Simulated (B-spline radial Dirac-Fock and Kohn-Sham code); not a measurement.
## Scattering functions of Th

System: the Th atom, [Rn] 6d1 7s2 7p1 (an excited configuration).

The computed values come from an atomic code on a B-spline grid: relativistic Hartree-Fock (Dirac-Fock) wave functions, averaged over the configuration. f₀ is the Fourier transform of the spherical electron density, S the Waller-Hartree incoherent function, and s = sin θ/λ. The electron scattering factor follows from the Mott-Bethe formula f_e = 0.023934 Å⁻¹·(Z − f₀)/s².

```
s (Å⁻¹)      f₀       S  f_e (Å)
      0  90.000   0.000        –
   0.09  84.460   5.547   16.370
   0.11  82.671   6.902   14.496
   0.13  80.906   8.186   12.879
   0.16  78.316  10.046   10.923
    0.2  74.951  12.447    9.005
   0.25  70.877  15.317    7.323
    0.3  67.016  18.052    6.112
   0.37  62.082  21.555    4.881
   0.46  56.526  25.387    3.786
   0.57  50.656  29.528    2.898
    0.7  44.716  34.106    2.212
   0.87  38.370  39.474    1.633
   1.07  32.533  44.730    1.201
   1.32  26.806  49.807    0.868
   1.64  21.253  55.005    0.612
   2.02  16.976  60.277    0.428
   2.49  14.062  65.757    0.293
   3.08  11.679  70.917    0.198
    3.8   9.084  75.103    0.134
    4.7   6.658  78.581    0.090
    5.8   5.147  81.497    0.060
   7.16   4.253  83.905    0.040
```

f₀ starts at the number of electrons, 90, and has fallen to half at s ≈ 0.69 Å⁻¹. The sum of ⟨r²⟩ over the electrons is 132.6 bohr². It fixes the forward electron scattering factor, f_e(0) = (a₀/3)Σ⟨r²⟩ = 23.383 Å.
